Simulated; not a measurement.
Other settings, tried on MnCl tetracyanoporphyrin (C₂₄H₈ClMnN₈).

```yaml
crystal:
  periodic: [false, false, false]
  atoms:
    - {symbol: N, position_ang: [3.330113, 5.026219, -0.058183]}
    - {symbol: C, position_ang: [2.685694, 4.054766, -0.057729]}
    - {symbol: C, position_ang: [1.896748, 2.864500, -0.064221]}
    - {symbol: C, position_ang: [2.574626, 1.635859, -0.066840]}
    - {symbol: C, position_ang: [4.008273, 1.510084, -0.071891]}
    - {symbol: C, position_ang: [4.279492, 0.172402, -0.070413]}
    - {symbol: C, position_ang: [3.008029, -0.501811, -0.064583]}
    - {symbol: N, position_ang: [1.975309, 0.401548, -0.075450]}
    - {symbol: C, position_ang: [2.862252, -1.897461, -0.059640]}
    - {symbol: C, position_ang: [4.052490, -2.686411, -0.050128]}
    - {symbol: N, position_ang: [5.024408, -3.330097, -0.047651]}
    - {symbol: C, position_ang: [1.633635, -2.575297, -0.063366]}
    - {symbol: C, position_ang: [1.507913, -4.008952, -0.068384]}
    - {symbol: C, position_ang: [0.170235, -4.280181, -0.067991]}
    - {symbol: C, position_ang: [-0.503958, -3.008700, -0.062668]}
    - {symbol: N, position_ang: [0.399376, -1.975953, -0.073105]}
    - {symbol: C, position_ang: [-1.899592, -2.862909, -0.058142]}
    - {symbol: C, position_ang: [-2.688533, -4.053142, -0.048630]}
    - {symbol: N, position_ang: [-3.332538, -5.024873, -0.046389]}
    - {symbol: C, position_ang: [-2.577405, -1.634259, -0.062593]}
    - {symbol: C, position_ang: [-4.011068, -1.508561, -0.067703]}
    - {symbol: C, position_ang: [-4.282308, -0.170879, -0.069694]}
    - {symbol: C, position_ang: [-3.010866, 0.503328, -0.065574]}
    - {symbol: N, position_ang: [-1.978074, -0.400014, -0.074203]}
    - {symbol: C, position_ang: [-2.865111, 1.898953, -0.063838]}
    - {symbol: C, position_ang: [-4.055365, 2.687909, -0.057800]}
    - {symbol: N, position_ang: [-5.026835, 3.332303, -0.058777]}
    - {symbol: C, position_ang: [-1.636473, 2.576842, -0.067730]}
    - {symbol: C, position_ang: [-1.510763, 4.010478, -0.074061]}
    - {symbol: C, position_ang: [-0.173073, 4.281703, -0.073982]}
    - {symbol: C, position_ang: [0.501138, 3.010263, -0.067721]}
    - {symbol: N, position_ang: [-0.402215, 1.977493, -0.076816]}
    - {symbol: H, position_ang: [4.704534, 2.347679, -0.077104]}
    - {symbol: H, position_ang: [5.247004, -0.327878, -0.074118]}
    - {symbol: H, position_ang: [2.345562, -4.705170, -0.072836]}
    - {symbol: H, position_ang: [-0.330087, -5.247664, -0.072043]}
    - {symbol: H, position_ang: [-4.707296, -2.346197, -0.070673]}
    - {symbol: H, position_ang: [-5.249809, 0.329429, -0.074624]}
    - {symbol: H, position_ang: [-2.348376, 4.706714, -0.079050]}
    - {symbol: H, position_ang: [0.327195, 5.249227, -0.078910]}
    - {symbol: Mn, position_ang: [-0.001353, 0.001073, 0.219592]}
    - {symbol: Cl, position_ang: [-0.000828, 0.003440, 2.487459]}
basis:
  gaussian: {orbitals: STO-3G}
magnetization: {spin_polarized: true, initial_magnetization: 4}
hamiltonian: {xc: {name: rPW86-PBE}}
scf: {lower_state_search: full}
output: {forces: true}
```

```sh
$ dft run in.yaml --threads 2 --pin off --events-out ev --progress --plain --max-ram 22528MiB --backend cuda --devices 0, --max-vram 18GiB
```

Shortened log:

```
Functional definition: rPW86-PBE
2800 factors; integrals over basis functions are off by at most 2.8e-4 eV
mean field evaluation 1: about -79754.1306 eV, gradient 1.2e2 eV
mean field evaluation 2: about -79753.2777 eV, gradient 1.2e2 eV
mean field evaluation 4: about -79508.0976 eV, gradient 1.4e2 eV
mean field evaluation 8: about -79930.1671 eV, gradient 2.9e1 eV
mean field evaluation 16: about -79951.6295 eV, gradient 1.6e1 eV
mean field evaluation 32: about -79953.4349 eV, gradient 5.6e-4 eV
mean field evaluation 64: about -79947.3491 eV, gradient 1.3e1 eV
mean field evaluation 96: about -79953.4303 eV, gradient 2.1e-1 eV
mean field evaluation 128: about -79953.4299 eV, gradient 2.0e-1 eV
mean field evaluation 160: about -79952.7865 eV, gradient 9.9e-1 eV
mean field evaluation 192: about -79757.2168 eV, gradient 1.2e2 eV
mean field evaluation 224: about -79810.9391 eV, gradient 1.2e2 eV
mean field evaluation 256: about -79899.5769 eV, gradient 4.9e1 eV
mean field evaluation 288: about -79317.7982 eV, gradient 2.4e2 eV
mean field evaluation 320: about -79266.4622 eV, gradient 2.6e2 eV
mean field -79953.43488919 eV, -2938.2345377931 hartree, gradient 2.7e-10 eV, S^2 6.045162; 15 other end points of the search recorded, 0 dependent functions left out
reference -79953.43504261 eV, -2938.2345434312 hartree; 127, 123 occupied and 68, 72 virtual orbitals, 2800 factors
Total energy: -79953.43504261 eV, -2938.2345434312 hartree
Atom 0 force     3.577048     5.393979    -0.000417 eV/Å
Atom 1 force    -2.717794    -4.099518     0.002984 eV/Å
Atom 2 force     0.031181     0.026675     0.044624 eV/Å
Atom 3 force     0.613177     1.629672    -0.062128 eV/Å
Atom 4 force     0.861723     0.382336    -0.020285 eV/Å
Atom 5 force     0.931684    -0.010639    -0.016916 eV/Å
Atom 6 force     1.177980    -1.224425    -0.057445 eV/Å
Atom 7 force    -4.456826    -0.928187     0.270712 eV/Å
Atom 8 force     0.050182    -0.046497     0.043523 eV/Å
Atom 9 force    -4.113705     2.725620    -0.010891 eV/Å
Atom 10 force     5.401243    -3.578084     0.015425 eV/Å
Atom 11 force     1.601588    -0.601337    -0.060522 eV/Å
Atom 12 force     0.377568    -0.858591    -0.018037 eV/Å
Atom 13 force    -0.013697    -0.937353    -0.017946 eV/Å
Atom 14 force    -1.244597    -1.179497    -0.060234 eV/Å
Atom 15 force    -0.897468     4.435285     0.270633 eV/Å
Atom 16 force    -0.024392    -0.062075     0.044320 eV/Å
Atom 17 force     2.724066     4.109757    -0.009292 eV/Å
Atom 18 force    -3.577595    -5.397748     0.014399 eV/Å
Atom 19 force    -0.609042    -1.587548    -0.056761 eV/Å
Atom 20 force    -0.854323    -0.371950    -0.016384 eV/Å
Atom 21 force    -0.942894     0.015493    -0.019618 eV/Å
Atom 22 force    -1.199581     1.263701    -0.062164 eV/Å
Atom 23 force     4.468977     0.881101     0.268137 eV/Å
Atom 24 force    -0.036356     0.013285     0.044683 eV/Å
Atom 25 force     4.098291    -2.717662     0.005482 eV/Å
Atom 26 force    -5.393634     3.576955    -0.003153 eV/Å
Atom 27 force    -1.619109     0.615565    -0.060303 eV/Å
Atom 28 force    -0.374230     0.860471    -0.019197 eV/Å
Atom 29 force     0.009428     0.938543    -0.019006 eV/Å
Atom 30 force     1.246989     1.195986    -0.060044 eV/Å
Atom 31 force     0.912642    -4.490468     0.269619 eV/Å
Atom 32 force     0.280249     0.362044    -0.002741 eV/Å
Atom 33 force     0.400334    -0.224804    -0.003005 eV/Å
Atom 34 force     0.362389    -0.280639    -0.003004 eV/Å
Atom 35 force    -0.224697    -0.400120    -0.002757 eV/Å
Atom 36 force    -0.281102    -0.362939    -0.002722 eV/Å
Atom 37 force    -0.398853     0.223939    -0.002703 eV/Å
Atom 38 force    -0.362370     0.280710    -0.002963 eV/Å
Atom 39 force     0.224238     0.399273    -0.003042 eV/Å
Atom 40 force    -0.009747     0.035476    -0.229142 eV/Å
Atom 41 force     0.001035    -0.005787    -0.391719 eV/Å
Dipole moment:    -0.003065     0.009139    -0.920777 e Å
```

Run time 2.1 min (2 threads of AMD EPYC 7R13 on a shared host and a share (18 GiB) of an NVIDIA H100 80GB HBM3), peak host memory 1.5 GiB.
